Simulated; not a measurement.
Consider the substitution at a C–C bond: `C=C(I)[CH2][AlH2]` + H–F → `C=C(F)I` + `[CH3][AlH2]`.

Computed with an electronic-structure code on PBE0-D4/def2-TZVP structures; ΔE is electronic, products minus reactants. CBS: MP2 limit from def2 TZ/QZ plus the TZ coupled-cluster correction, frozen cores. This one scheme is used for every species. Functionals use def2-TZVPP. Elements past krypton have def2 core potentials. For I outer-core shells are correlated without core-valence functions, which leaves a few kJ/mol of doubt a bond. One conformer a species, not always the lowest. Close contacts that the SMILES don't draw, and that count in the energies: Al···I 2.94 Å in `C=C(I)[CH2][AlH2]`.

CCSD(T)/CBS gives +81.4 kJ/mol.

Task: Another level gave +91.4 kJ/mol. Which?
A. CAM-B3LYP/def2-TZVPP
B. r2SCAN/def2-TZVPP
C. MP2/def2-TZVPP
D. BLYP-D4/def2-TZVPP

Result: C. MP2/def2-TZVPP 91.4, r2SCAN 59.9, CAM-B3LYP 39.1, BLYP-D4 54.6 kJ/mol.

Largest T1 diagnostic among the species: 0.011.

In def2-TZVPP, CCSD(T) changes the Hartree–Fock value by +40.5 kJ/mol (the triples alone add +6.5 kJ/mol) and MP2 changes it by +58.0 kJ/mol. The D4 term adds +17.4 kJ/mol with B3LYP and +9.5 kJ/mol with PBE0; it sums over pairs of atoms, weighted by their polarisabilities, and B3LYP, whose exchange is more repulsive, gets the larger term. From PBE to PBE0 (25 % exact exchange), in def2-TZVPP and without D4, ΔE moves by +5.4 kJ/mol.

B3LYP here is the variant with VWN-RPA as its local correlation; programs differ in this.

CCSD(T)/CBS has its own doubt, a few kJ/mol and more with outer-core shells, so smaller differences from it don't rank the levels.

Wall-clock times of runs on species here (2 to 11 atoms): BLYP-D4/def2-TZVPP single point (4 runs), 0.15 to 2.8 s each; PBE0-D4/def2-TZVPP single point (4 runs), 0.15 to 4.1 s each; PBE0-D4/def2-TZVP relaxation (4 runs), 0.76 to 44 s each; CCSD(T)/def2-TZVPP single point (4 runs), 0.25 s to 5.1 min each; PBE0-D4/def2-TZVP vibrational analysis (4 runs), 1.2 s to 4 min each. They ran on 2 to 4 threads of Arm Neoverse V1 (where recorded). Some hosts were shared, so the times are rough. The program was a development build.
